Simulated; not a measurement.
```yaml
crystal:
  periodic: [false, false, false]
  atoms:
    - {symbol: Al, position_ang: [-0.004925, 0.006859, -1.895067]}
    - {symbol: N, position_ang: [0.004868, -0.006875, 1.907335]}
    - {symbol: H, position_ang: [-1.787335, 0.125864, 2.624540]}
    - {symbol: H, position_ang: [1.021026, 1.476456, 2.622133]}
    - {symbol: H, position_ang: [0.786294, -1.630884, 2.611391]}
    - {symbol: Cl, position_ang: [3.935323, -0.003856, -2.633185]}
    - {symbol: Cl, position_ang: [-1.965988, 3.430154, -2.606242]}
    - {symbol: Cl, position_ang: [-1.989226, -3.397718, -2.630906]}
basis:
  gaussian: {orbitals: pcseg-2}
hamiltonian: {xc: {name: r2SCAN50}, dispersion: d3bj}
scf: {omitted_lower_state_checks: [starts]}
output: {forces: true}
```

```sh
$ dft run in.yaml --threads 4 --pin off --events-out ev --progress --plain --max-ram 3916MiB
```

It prints (some lines left out):

```
Warning: the engine holds no damping parameters fitted to this dispersion correction and functional, so the run takes those fitted to r2scan50 beside the three-body term, which d3bj leaves out (hamiltonian.dispersion, under Limitations)
Functional definition: r2SCAN50
1569 factors; their error is unknown
mean field evaluation 1: about -45665.0683 eV, gradient 4.0e1 eV
mean field evaluation 2: about -45271.7680 eV, gradient 2.3e2 eV
mean field evaluation 4: about -45601.9343 eV, gradient 8.8e1 eV
mean field evaluation 8: about -45679.1108 eV, gradient 3.6e-1 eV
mean field evaluation 16: about -45679.6235 eV, gradient 2.8e-5 eV
mean field -45679.62354469 eV, -1678.6952025064 hartree, gradient 4.9e-6 eV, S^2 0.000000; 0 other end points of the search recorded, 0 dependent functions left out
reference -45679.62355817 eV, -1678.6952030017 hartree; 37, 37 occupied and 171, 171 virtual orbitals, 1569 factors
Total energy: -45679.69522926 eV, -1678.6978368659 hartree
Atom 0 at    -0.004925     0.006859    -1.895067 Å, force    -0.000070     0.000142    -0.044755 eV/Å
Atom 1 at     0.004868    -0.006875     1.907335 Å, force     0.008212    -0.012276     3.210240 eV/Å
Atom 2 at    -1.787335     0.125864     2.624540 Å, force     4.158409    -0.309048    -1.191197 eV/Å
Atom 3 at     1.021026     1.476456     2.622133 Å, force    -2.355599    -3.442984    -1.185589 eV/Å
Atom 4 at     0.786294    -1.630884     2.611391 Å, force    -1.811864     3.765491    -1.160852 eV/Å
Atom 5 at     3.935323    -0.003856    -2.633185 Å, force    -0.624610     0.001888     0.125591 eV/Å
Atom 6 at    -1.965988     3.430154    -2.606242 Å, force     0.310715    -0.542835     0.121313 eV/Å
Atom 7 at    -1.989226    -3.397718    -2.630906 Å, force     0.314806     0.539622     0.125251 eV/Å
Dipole moment:     0.002749    -0.004063     1.115428 e Å
Checks for a lower state left out: starts
```

In this input the coordinates are in bohr but typed as ångström. Self-consistency was reached. The result belongs to that input, not to the species as meant.

The run behind this (8 atoms in its input) needed 14 s (wall time) on 4 threads of Arm Neoverse V1. The host was shared, and the program was a development build.
